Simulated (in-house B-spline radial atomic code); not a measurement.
RPA and G0W0 for Fr7+, [Xe] 4f14 5d10 6s2, as one setting changes: the highest l of the empty states. Start: PBE0. A dash marks a level of low quasi-particle weight. Computed with a B-spline radial code for spherical atoms: all electrons, scalar-relativistic (spin-free one-electron X2C), finite nucleus, each spin shell either full or empty, empty states to the listed l with an (l + 1/2)⁻⁴ tail; G0W0 by contour deformation at full frequency.

Without the two-electron picture change, the correlation of inner shells comes somewhat too large for so heavy an element.

| highest l of the empty states | RPA summed (Eh) | RPA extrapolated (Eh) | G0W0 level (eV) |
| --- | --- | --- | --- |
| 5 | -6.2437 | -7.3607 | 6s -108.94 |
| 6 | -6.6556 | -7.363 | 6s -108.91 |
| 7 | ? | ? | ? |
| 8 | ? | ? | ? |
| 9 | -7.0849 | -7.2906 | 6s -108.89 |
| 10 | -7.1321 | -7.2753 | 6s -108.88 |
| 11 | -7.1625 | -7.2645 | 6s -108.88 |

What belongs in the row for 8?

RPA summed (Eh): -7.0087; RPA extrapolated (Eh): -7.3132; G0W0 level (eV): 6s -108.89.

What belongs in the row for 7?

RPA summed (Eh): -6.8804; RPA extrapolated (Eh): -7.3399; G0W0 level (eV): 6s -108.90.

Timing: 7 timed runs behind this needed 3.5 to 6.4 s of wall time each (median 5 s), on one thread (processor not recorded).
